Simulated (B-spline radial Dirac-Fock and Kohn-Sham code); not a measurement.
**Ac: non-radiative channels of the M3 vacancy**

System: the Ac atom, [Rn] 6d2 7s1 (an excited configuration).

Input file task.json (cfg lists n, l and occupation; rrms is the nuclear radius in fm):

```json
{"items": [{
  "Z": 89,
  "q": 0,
  "cfg": [[1, 0, 2], [2, 0, 2], [2, 1, 6], [3, 0, 2], [3, 1, 6], [3, 2, 10], [4, 0, 2], [4, 1, 6], [4, 2, 10], [4, 3, 14], [5, 0, 2], [5, 1, 6], [5, 2, 10], [6, 0, 2], [6, 1, 6], [6, 2, 2], [7, 0, 1]],
  "A": 227,
  "rrms": 5.6697,
  "do": ["binding", "quiet", "decay"],
  "holes": ["K", "L1", "L2", "L3", "M1", "M2", "M3", "M4", "M5", "N1", "N2", "N3", "N4", "N5", "N6", "N7"]
}]}
```

Command: `python xray_run.py task.json out`

Level of theory: independent-particle rates on relativistic LDA orbitals of the hole state (multipoles up to L = 3, Coulomb Auger matrix elements, transition energies from Dirac-Fock); a radial atomic solver. Kinetic energies are configuration averages from the vacuum level; the two-hole energies are estimated from single-hole states.

| transition | kinetic energy (eV) | width (meV) | share (%) |
| --- | --- | --- | --- |
| M3-M5N5 | 9.41 | 939 | 8.5 |
| M3-M4N7 | 195.7 | 294 | 2.7 |
| M3-M5N6 | 337.0 | 2620 | 23.7 |
| M3-M5N7 | 347.6 | 3190 | 28.8 |
| M3-M5O1 | 393.5 | 277 | 2.5 |
| M3-M5O2 | 454.7 | 286 | 2.6 |
| M3-M5O3 | 499.2 | 315 | 2.8 |
| M3-N3N5 | 2310.6 | 246 | 2.2 |
| M3-N3N7 | 2645.3 | 209 | 1.9 |
| M3-N6N7 | 3257.0 | 213 | 1.9 |

Coster-Kronig rates are the weakest part of this model and often come out 1.5 to 2.5 times too large. Channels within a few eV of threshold rest on estimated energies and may be closed in reality. The listed channels hold 78 % of the non-radiative rate. Summed by principal shells, of 11.1 eV in all: MMN 65.4 %, MNN 16.2 %, MMO 12.5 %, MNO 3.4 %, MMP 1.7 %, MNP 0.4 %.

Values without a named source are computed, but for edge energies of neutral atoms, which are taken from tables.
